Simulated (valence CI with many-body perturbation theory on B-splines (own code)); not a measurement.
**E1 transitions of Lr⁹⁸⁺**

Method: configuration interaction combined with many-body perturbation theory (CI+MBPT): three valence electrons over a frozen Dirac-Fock core [He], radial functions for each j: 11 s, 11 p, 9 d, 7 f, 5 g, 2 h, 1 i, with the one-electron correlation potential Σ1 (screened to all orders), the two-electron term Σ2, the three-electron term Σ3, Breit, model QED; selected single and double excitations, second order for the rest (own B-spline code, finite nucleus).

No measured spectrum was set against this ion. As an estimate, large intervals hold to a few tenths of a per cent, small ones and those within an open d or f shell to about a per cent.

Lines 101 to 150 of 226 in falling wavelength, among levels below 33951 eV, chosen from the strongest by gf and those to the six lowest levels. Wavelengths and rates use the calculated energies. Electric multipoles are in the length gauge, E1 and E2 with the static RPA response of the core. Weak lines are less certain than strong ones. Lines between different terms over intervals too small for the method are left out, as are lines whose strength nearly cancels. The highest levels of a list are the least certain.

Levels are named by their leading jj configuration (3d3/2^4 stands for four electrons in 3d with j = 3/2), which in mixed levels can hold well under half, so a name can repeat and another be missing. Letters in brackets count levels of one name in rising energy.

| λ vac (nm) | Upper | Lower | A (s⁻¹) | S (a.u.) |
| --- | --- | --- | --- | --- |
| 0.1379 | (2s 2p1/2 4d3/2) J=3/2 [b] | (2s 2p1/2 3p1/2) J=1/2 [b] | 2.38e+14 | 1.23e-03 |
| 0.1379 | (2s 2p1/2 4d3/2) J=1/2 | (2s 2p1/2 3p1/2) J=1/2 [b] | 3.42e+14 | 8.83e-04 |
| 0.1368 | (2s^2 4d3/2) J=3/2 | (2s^2 3p1/2) J=1/2 | 4.27e+14 | 2.16e-03 |
| 0.1367 | (2s 2p1/2 4d3/2) J=3/2 [a] | (2s 2p1/2 3p1/2) J=1/2 [a] | 4.05e+14 | 2.04e-03 |
| 0.1365 | (2s 2p1/2 4d3/2) J=5/2 | (2s 2p1/2 3p1/2) J=3/2 | 4.37e+14 | 3.29e-03 |
| 0.1364 | (2s 2p1/2 4d3/2) J=3/2 [b] | (2s 2p1/2 3p1/2) J=3/2 | 1.90e+14 | 9.52e-04 |
| 0.1351 | (2s 2p1/2 4p3/2) J=5/2 | (2s 2p1/2 3s) J=3/2 | 1.18e+14 | 8.62e-04 |
| 0.07409 | (2s^2 3p1/2) J=1/2 | (2s 2p1/2 2p3/2) J=3/2 [b] | 1.91e+13 | 7.65e-06 |
| 0.07335 | (2s 2p1/2 3s) J=1/2 [a] | (2s 2p1/2 2p3/2) J=3/2 [b] | 9.47e+13 | 3.69e-05 |
| 0.07320 | (2s 2p1/2 3s) J=3/2 | (2s 2p1/2 2p3/2) J=3/2 [b] | 2.21e+14 | 1.71e-04 |
| 0.07304 | (2p1/2^2 3s) J=1/2 | (2p1/2^2 2p3/2) J=3/2 | 1.40e+15 | 5.39e-04 |
| 0.07293 | (2s 2p1/2 3s) J=1/2 [b] | (2s 2p1/2 2p3/2) J=3/2 [b] | 8.23e+14 | 3.15e-04 |
| 0.07286 | (2p1/2 2p3/2 3s) J=5/2 | (2p1/2 2p3/2^2) J=5/2 | 6.63e+14 | 7.60e-04 |
| 0.07285 | (2p1/2 2p3/2 3s) J=3/2 [a] | (2p1/2 2p3/2^2) J=3/2 | 6.10e+14 | 4.66e-04 |
| 0.07280 | (2p1/2 2p3/2 3s) J=3/2 [b] | (2p1/2 2p3/2^2) J=5/2 | 1.02e+15 | 7.79e-04 |
| 0.07278 | (2p1/2 2p3/2 3s) J=1/2 | (2p1/2 2p3/2^2) J=3/2 | 1.17e+15 | 4.44e-04 |
| 0.07268 | (2s 2p3/2 3s) J=1/2 | (2s 2p3/2^2) J=3/2 | 1.19e+15 | 4.50e-04 |
| 0.07265 | (2s 2p1/2 3s) J=3/2 | (2s 2p1/2 2p3/2) J=5/2 | 1.08e+15 | 8.15e-04 |
| 0.07262 | (2s 2p1/2 3s) J=1/2 [a] | (2s 2p1/2 2p3/2) J=3/2 [a] | 1.24e+15 | 4.70e-04 |
| 0.07261 | (2s 2p3/2 3s) J=3/2 [b] | (2s 2p3/2^2) J=3/2 | 6.21e+14 | 4.69e-04 |
| 0.07259 | (2s 2p3/2 3s) J=5/2 | (2s 2p3/2^2) J=5/2 | 6.75e+14 | 7.64e-04 |
| 0.07254 | (2s^2 3s) J=1/2 | (2s^2 2p3/2) J=3/2 | 1.42e+15 | 5.33e-04 |
| 0.07248 | (2s 2p1/2 3s) J=3/2 | (2s 2p1/2 2p3/2) J=3/2 [a] | 8.96e+13 | 6.73e-05 |
| 0.07239 | (2s 2p3/2 3s) J=3/2 [a] | (2s 2p3/2^2) J=5/2 | 1.07e+15 | 7.98e-04 |
| 0.06436 | (2s 2p1/2 3d3/2) J=3/2 [a] | (2s 2p1/2 2p3/2) J=3/2 [b] | 4.53e+14 | 2.38e-04 |
| 0.06424 | (2s 2p1/2 3d3/2) J=5/2 | (2s 2p1/2 2p3/2) J=3/2 [b] | 8.78e+13 | 6.89e-05 |
| 0.06420 | (2p1/2^2 3d3/2) J=3/2 | (2p1/2^2 2p3/2) J=3/2 | 1.03e+15 | 5.37e-04 |
| 0.06417 | (2s 2p1/2 3d3/2) J=3/2 [b] | (2s 2p1/2 2p3/2) J=3/2 [b] | 2.15e+14 | 1.12e-04 |
| 0.06415 | (2s 2p1/2 3d3/2) J=1/2 | (2s 2p1/2 2p3/2) J=3/2 [b] | 3.14e+14 | 8.19e-05 |
| 0.06393 | (2s 2p1/2 3d3/2) J=3/2 [a] | (2s 2p1/2 2p3/2) J=5/2 | 2.04e+13 | 1.05e-05 |
| 0.06381 | (2s 2p1/2 3d3/2) J=5/2 | (2s 2p1/2 2p3/2) J=5/2 | 9.23e+14 | 7.10e-04 |
| 0.06380 | (2s 2p1/2 3d3/2) J=3/2 [a] | (2s 2p1/2 2p3/2) J=3/2 [a] | 5.28e+14 | 2.71e-04 |
| 0.06375 | (2s 2p1/2 3d3/2) J=3/2 [b] | (2s 2p1/2 2p3/2) J=5/2 | 2.32e+14 | 1.19e-04 |
| 0.06369 | (2s^2 3d3/2) J=3/2 | (2s^2 2p3/2) J=3/2 | 1.05e+15 | 5.37e-04 |
| 0.06368 | (2s 2p1/2 3d3/2) J=5/2 | (2s 2p1/2 2p3/2) J=3/2 [a] | 5.49e+13 | 4.20e-05 |
| 0.06362 | (2s 2p1/2 3d3/2) J=3/2 [b] | (2s 2p1/2 2p3/2) J=3/2 [a] | 4.26e+14 | 2.16e-04 |
| 0.06360 | (2s 2p1/2 3d3/2) J=1/2 | (2s 2p1/2 2p3/2) J=3/2 [a] | 1.35e+14 | 3.43e-05 |
| 0.06281 | (2s 2p1/2 3p3/2) J=5/2 | (2s^2 2p3/2) J=3/2 | 2.14e+13 | 1.57e-05 |
| 0.06280 | (2p1/2^2 3p3/2) J=3/2 | (2s 2p1/2 2p3/2) J=3/2 [b] | 8.11e+13 | 3.96e-05 |
| 0.06277 | (2s 2p1/2 3d5/2) J=5/2 [a] | (2s 2p1/2 2p3/2) J=3/2 [b] | 6.42e+14 | 4.70e-04 |
| 0.06261 | (2s 2p1/2 3d5/2) J=5/2 [b] | (2s 2p1/2 2p3/2) J=3/2 [b] | 4.82e+15 | 3.50e-03 |
| 0.06261 | (2p1/2^2 3d5/2) J=5/2 | (2p1/2^2 2p3/2) J=3/2 | 6.12e+15 | 4.44e-03 |
| 0.06258 | (2s 2p1/2 3d5/2) J=3/2 | (2s 2p1/2 2p3/2) J=1/2 | 4.31e+15 | 2.09e-03 |
| 0.06257 | (2s 2p1/2 3d5/2) J=3/2 | (2s 2p1/2 2p3/2) J=3/2 [b] | 9.93e+14 | 4.80e-04 |
| 0.06236 | (2s 2p1/2 3d5/2) J=5/2 [a] | (2s 2p1/2 2p3/2) J=5/2 | 7.20e+13 | 5.17e-05 |
| 0.06227 | (2p1/2^2 3p3/2) J=3/2 | (2s 2p1/2 2p3/2) J=3/2 [a] | 2.36e+13 | 1.12e-05 |
| 0.06225 | (2s 2p1/2 3d5/2) J=7/2 | (2s 2p1/2 2p3/2) J=5/2 | 6.19e+15 | 5.90e-03 |
| 0.06223 | (2s 2p1/2 3d5/2) J=5/2 [a] | (2s 2p1/2 2p3/2) J=3/2 [a] | 5.52e+15 | 3.94e-03 |
| 0.06220 | (2s 2p1/2 3d5/2) J=5/2 [b] | (2s 2p1/2 2p3/2) J=5/2 | 8.88e+14 | 6.33e-04 |
| 0.06216 | (2s 2p1/2 3d5/2) J=3/2 | (2s 2p1/2 2p3/2) J=5/2 | 5.53e+13 | 2.62e-05 |

Cost: the calculation behind this took 1.8 min of wall time on one thread of Arm Neoverse V1. The host was shared with other jobs, which can slow a run.
